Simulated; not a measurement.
Reactions of C3H7ClSi (`C=C(Cl)[SiH2]C`).

Program: an electronic-structure code. Geometries: PBE0-D4/def2-TZVP. ΔE: electronic, gas phase. CCSD(T)/CBS is the MP2 limit (def2-TZVPP, def2-QZVPP) plus CCSD(T) − MP2 in def2-TZVPP, frozen cores. This one scheme is used for every species, atoms too. For atomizations the MP2-based limit and the directly extrapolated one differ by several kJ/mol either way, and by 10 to 25 for some Ge, Se and Sn compounds, so smaller differences from it don't rank the levels. DFT in def2-TZVPP. Open shells (•) are unrestricted, without spin–orbit coupling. Spin–orbit coupling would lower the free atoms: a little for C, Cl, Si. Each species was taken in one conformer, which may not be the lowest. Close contacts that the SMILES don't draw, and that count in the energies: Al···Cl 2.59 Å in `C=C(Cl)[SiH2][AlH2]`.

| reaction | CCSD(T)/CBS(def2) (kcal/mol) |
| --- | --- |
| `C=C(Cl)[SiH2]C` → `CC(C)[Si]Cl` | -12.3 |
| `C=C(Cl)[SiH2]C` + `CC(N)O` → `C[SiH2]N` + `C=C(Cl)C(C)O` | -14.4 |
| `C=C(Cl)[SiH2]C` + SiH₄ → `C=C(Cl)[SiH2][SiH3]` + CH₄ | ? |
| `C=C(Cl)[SiH2]C` + `OB(O)O` → `C[SiH2]OB(O)O` + `C=CCl` | ? |
| `C=C(Cl)[SiH2]C` → `C[Si]1(Cl)CC1` | -27.2 |
| `C=C(Cl)[SiH2]C` + `C[B](C)[AlH2]` → `C=C(Cl)[SiH2][AlH2]` + `CB(C)C` | -14.1 |
| `C=C(Cl)[SiH2]C` → 3 C• + Cl• + 7 H• + Si• | 1059.5 |
| `C=C(Cl)[SiH2]C` → `C[Si@H]1C[C@H]1Cl` | ? |
| `C=C(Cl)[SiH2]C` + H–F → `C=C(F)Cl` + `C[SiH3]` | 22.1 |

Question: Fill in the missing values. (Best estimate.)

Answer: Computed: `C=C(Cl)[SiH2]C` + SiH₄ → `C=C(Cl)[SiH2][SiH3]` + CH₄: -1.0 kcal/mol; `C=C(Cl)[SiH2]C` + `OB(O)O` → `C[SiH2]OB(O)O` + `C=CCl`: -21.4 kcal/mol; `C=C(Cl)[SiH2]C` → `C[Si@H]1C[C@H]1Cl`: +11.7 kcal/mol.

Largest T1 diagnostic: 0.012, for `C=C(Cl)[SiH2][AlH2]`.

Wall times of runs on species here (2 to 13 atoms): PBE0-D4/def2-TZVPP single point (19 runs), 0.15 to 14 s each on 2 to 4 threads, plus one NVIDIA H100 GPU for 2 of the runs; PBE0-D4/def2-TZVP vibrational analysis (12 runs), 1.2 s to 3.7 min each on 2 to 4 threads. They ran on various AMD EPYC, Arm Neoverse and Intel Xeon processors (where recorded). Some hosts and some GPUs were shared, and the program was a development build.
